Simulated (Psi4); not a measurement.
C₂H₄N (SMILES C1C[N-]1), charge -1, singlet, geometry from GFN2-xTB (a gas-phase anion, which may not be bound at this level); CCSD/6-31G (Psi4).

Psi4 was given this input:
```
memory 2 GB

molecule {
-1 1
  C     0.00053708   -0.29763305    0.73739135
  N     0.02207973    0.89812000   -0.00210434
  C    -0.01524667   -0.30069722   -0.73598944
  H    -0.91663414   -0.64909318    1.27941084
  H    -0.94380325   -0.65436763   -1.25676992
  H     0.91065294   -0.69406156    1.25992935
  H     0.88348383   -0.69933602   -1.27625141
}

set basis 6-31g

energy('ccsd')
print_variables()
```

Question: Predict the main parts of the log of this Psi4 run.

Answer: 
```
   => Loading Basis Set <=

    Name: 6-31G
    Role: ORBITAL
    Keyword: BASIS

         ---------------------------------------------------------
                                   SCF
               by Justin Turney, Rob Parrish, Andy Simmonett
                          and Daniel G. A. Smith
                              RHF Reference
         ---------------------------------------------------------

  ==> Geometry <==

    Molecular point group: c2v
    Full point group: C2v

    Geometry (in Angstrom), charge = -1, multiplicity = 1:

       Center              X                  Y                   Z               Mass
    ------------   -----------------  -----------------  -----------------  -----------------
         C           -0.000000000000     0.736734258102    -0.362997820219    12.000000000000
         N            0.000000000000    -0.000000000000     0.834652360524    14.003074004430
         C            0.000000000000    -0.736734258102    -0.362997820219    12.000000000000
         H            0.913972066974     1.268165883058    -0.738161633212     1.007825032230
         H            0.913972066974    -1.268165883058    -0.738161633212     1.007825032230
         H           -0.913972066974     1.268165883058    -0.738161633212     1.007825032230
         H           -0.913972066974    -1.268165883058    -0.738161633212     1.007825032230

  Running in c2v symmetry.

  Rotational constants: A =      0.91213  B =      0.73687  C =      0.48687 [cm^-1]
  Rotational constants: A =  27344.84112  B =  22090.65708  C =  14596.14510 [MHz]
  Nuclear repulsion =   69.561346142397568

  Charge       = -1
  Multiplicity = 1
  Electrons    = 24
  Nalpha       = 12
  Nbeta        = 12

  ==> Algorithm <==

  SCF Algorithm Type is PK.
  DIIS enabled.
  MOM disabled.
  Fractional occupation disabled.
  Guess Type is SAD.
  Energy threshold   = 1.00e-08
  Density threshold  = 1.00e-08
  Integral threshold = 1.00e-12

  ==> Primary Basis <==

  Basis Set: 6-31G
    Blend: 6-31G
    Number of shells: 23
    Number of basis functions: 35
    Number of Cartesian functions: 35
    Spherical Harmonics?: false
    Max angular momentum: 1

  ==> Integral Setup <==

  Using in-core PK algorithm.
   Calculation information:
      Number of atoms:                   7
      Number of AO shells:              23
      Number of primitives:             58
      Number of atomic orbitals:        35
      Number of basis functions:        35

[...]
  @RHF Final Energy:  -132.29277376529009
    Total Energy =                       -132.2927737652900646
[...]
    10        -0.324262021986927    2.628e-06    0.012854    0.057374    0.057374    0.144666
    11        -0.324262062110453    7.334e-07    0.012854    0.057375    0.057375    0.144666
    12        -0.324262084223587    3.512e-07    0.012854    0.057375    0.057375    0.144666
    13        -0.324262097030004    1.111e-07    0.012854    0.057375    0.057375    0.144666
    14        -0.324262096446319    3.940e-08    0.012854    0.057375    0.057375    0.144666

    Iterations converged.

    Largest TIA Amplitudes:
              8  11        -0.0552363706
              7  11         0.0130420370
             11  20        -0.0102613720
              6   9         0.0088235844
              7  13         0.0073924362
             11  21        -0.0069925475
             11  16         0.0059376378
             11  17        -0.0057504129
              8  14        -0.0056949840
              5   7         0.0051775433

    Largest TIjAb Amplitudes:
      5   5  16  16        -0.0441447223
      8   8  11  11        -0.0399652107
     11  11  16  16        -0.0282317853
      6   6   8   8        -0.0271905324
     11  11  17  17        -0.0268043079
      8   8  13  13        -0.0265650019
      8  11  11  16        -0.0241035429
     11   8  16  11        -0.0241035429
      4   4  16  16        -0.0222287571
     11  11  16  17         0.0221666287

    SCF energy       (wfn)                    = -132.292773765290093
    Reference energy (file100)                = -132.292773765291884

    Opposite-spin MP2 correlation energy      =   -0.228597241804330
    Same-spin MP2 correlation energy          =   -0.070072295378651
    Singles MP2 correlation energy            =   -0.000000000000000
    MP2 correlation energy                    =   -0.298669537182980
      * MP2 total energy                      = -132.591443302474858

    Opposite-spin CCSD correlation energy     =   -0.263725700091639
    Same-spin CCSD correlation energy         =   -0.060536396354680
    Singles CCSD correlation energy           =    0.000000000000000
    CCSD correlation energy                   =   -0.324262096446319
      * CCSD total energy                     = -132.617035861738202

  Variable Map:
  ----------------------------------------------------------------------------
[...]
  Array Variable Map:
  ----------------------------------------------------------------------------
[...]
[...]
```
